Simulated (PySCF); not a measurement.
H$_{5}$BrN$_{2}$Si (SMILES N[SiH](N)Br), singlet, geometry from GFN2-xTB, atoms displaced at random by about 0.08 Å a coordinate.

The PySCF input:
```python
from pyscf import gto, scf, dft

mol = gto.Mole()
mol.atom = '''
    Si   -0.48495855   -0.43692020    0.64429918
    N    -1.45985945   -1.42056707   -0.23888192
    N     0.50592252   -1.61429485    1.33949399
    Br    0.24817326    1.19650234   -0.70716885
    H    -0.98758260    0.20457473    1.96456019
    H    -2.01951464   -0.90343295   -0.94501326
    H    -1.88682857   -2.02722165    0.04737689
    H     1.09478755   -2.44456987    0.60971835
    H     1.35350070   -1.37438075    1.96081197
'''
mol.basis = 'sto-3g'
mol.verbose = 3
mol.build()

mf = dft.RKS(mol)
mf.xc = 'b3lyp'
mf.kernel()
g = mf.nuc_grad_method()
grad = g.kernel()
```

Problem. What does this run give for the number of basis functions, nuclear repulsion energy, Mulliken (on the basis functions themselves) charges in atom order, HOMO-LUMO gap, dipole moment?

Solution. 
* **number of basis functions**: 42
* **nuclear repulsion energy**: 333.8896 Eh
* **Mulliken (on the basis functions themselves) charges in atom order**: Si1 0.91, N2 -0.71, N3 -0.50, Br4 -0.24, H5 -0.13, H6 0.17, H7 0.26, H8 0.10, H9 0.14
* **HOMO-LUMO gap**: 8.27 eV
* **dipole moment**: 1.39 D
